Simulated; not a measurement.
Po2+, configuration [Hg] 6p2 (the NIST ground configuration). Method: Dirac Kohn-Sham, PBEsol, spin-unpolarised, spherical densities, point nucleus; open shells fill j = l - 1/2 first; computed with a radial shooting solver on a logarithmic mesh with Libxc functionals.

Unscreened Slater integrals over Kohn-Sham orbitals (eV). Large and small components are both included. Empty in this configuration: 6p3/2.

| integral | value |
|---|---|
| F0(6p1/2,6p1/2) | 10.624 |
| F0(6p1/2,6s1/2) | 11.374 |
| G1(6p1/2,6s1/2) | 7.6568 |
| F0(6p1/2,5d5/2) | 12.871 |
| G3(6p1/2,5d5/2) | 1.7136 |
| F0(6p1/2,5d3/2) | 12.934 |
| G1(6p1/2,5d3/2) | 1.8730 |
| F0(6p1/2,6p3/2) | 10.038 |
| G2(6p1/2,6p3/2) | 5.3100 |
| F0(6s1/2,6s1/2) | 12.368 |
| F0(6s1/2,5d5/2) | 14.565 |
| G2(6s1/2,5d5/2) | 3.0596 |
| F0(6s1/2,5d3/2) | 14.659 |
| G2(6s1/2,5d3/2) | 2.7849 |
| F0(6s1/2,6p3/2) | 10.627 |
| G1(6s1/2,6p3/2) | 6.3263 |
| F0(5d5/2,5d5/2) | 20.649 |
| F2(5d5/2,5d5/2) | 10.838 |
| F4(5d5/2,5d5/2) | 7.2695 |
| F0(5d5/2,5d3/2) | 20.987 |
| F2(5d5/2,5d3/2) | 11.008 |
| G2(5d5/2,5d3/2) | 10.987 |
| G4(5d5/2,5d3/2) | 7.3738 |
| F0(5d5/2,6p3/2) | 11.745 |
| F2(5d5/2,6p3/2) | 3.7067 |
| G1(5d5/2,6p3/2) | 1.3116 |
| G3(5d5/2,6p3/2) | 1.1587 |
| F0(5d3/2,5d3/2) | 21.345 |
| F2(5d3/2,5d3/2) | 11.209 |
| F0(5d3/2,6p3/2) | 11.794 |
| F2(5d3/2,6p3/2) | 3.5870 |
| G1(5d3/2,6p3/2) | 1.1620 |
| G3(5d3/2,6p3/2) | 1.0576 |
| F0(6p3/2,6p3/2) | 9.5648 |
| F2(6p3/2,6p3/2) | 5.2359 |

The run behind this took 0.31 s of wall time on one thread (processor not recorded).
